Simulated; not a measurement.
Results of a calculation; reference values are marked as such.
Problem. Db IV, 102 electrons, occupied as [Rn] 5f14 6d(up 1.5, down 0.5) (fractional occupations, a model configuration). Code: a radial shooting solver on a logarithmic mesh with Libxc functionals. Model: scalar-relativistic Kohn-Sham, BLYP, spin-polarised, spherical densities, point nucleus. Some entries of the table are withheld. Estimate them.

orbital  occ.  eigenvalue (hartree)  <1/r> (bohr^-1)  <r^2> (bohr^2)
1s down     1             -5968.701            162.0       0.0001740
1s up       1             -5968.701            162.0       0.0001740
2s up       1             -1178.810            38.15        0.002556
2s down     1             -1178.809            38.15        0.002556
2p up       3             -919.7899            28.72        0.002515
2p down     3             -919.7891            28.72        0.002515
3s up       1             -310.4582            13.77         0.01651
3s down     1             -310.4580            13.77         0.01651
3p up       3             -240.7257            11.20         0.01901
3p down     3             -240.7255            11.20         0.01901
3d up       5             -193.3036            10.19         0.01607
3d down     5             -193.3031            10.19         0.01607
4s up       1             -85.84983            6.025         0.07432
4s down     1             -85.84922            6.025         0.07432
4p up       3             -63.26497            5.038         0.09127
4p down     3             -63.26442            5.038         0.09126
4d up       5             -45.19328            4.531         0.09844
4d down     5             -45.19261            4.531         0.09844
4f up       7             -27.51933            4.186         0.09107
4f down     7             -27.51873            4.186         0.09107
5s up       1             -21.34495            2.817          0.2955
5s down     1             -21.34345            2.817          0.2955
5p up       3             -13.99856            2.346          0.3899
5p down     3             -13.99731            2.346          0.3899
5d up       5              -7.64856            1.983          0.5164
5d down     5              -7.64735            1.983          0.5163
6s up       1              -4.09763            1.213           1.366
6s down     1              -4.08917            1.215           1.361
6p up       3              -2.34440           0.9253             (1)
6p down     3              -2.32728           0.9284             (2)
5f up       7              -1.85336            1.466             (3)
5f down     7              -1.84883            1.469             (4)
6d up     1.5              -1.01574              (5)           4.893
6d down   0.5              -0.99238              (6)           4.946

Solution. 
(1) 6p up <r^2> (bohr^2): 2.201
(2) 6p down <r^2> (bohr^2): 2.190
(3) 5f up <r^2> (bohr^2): 0.9594
(4) 5f down <r^2> (bohr^2): 0.9533
(5) 6d up <1/r> (bohr^-1): 0.6078
(6) 6d down <1/r> (bohr^-1): 0.6066

The calculation behind this took 0.54 s (wall time) on one thread (processor not recorded).
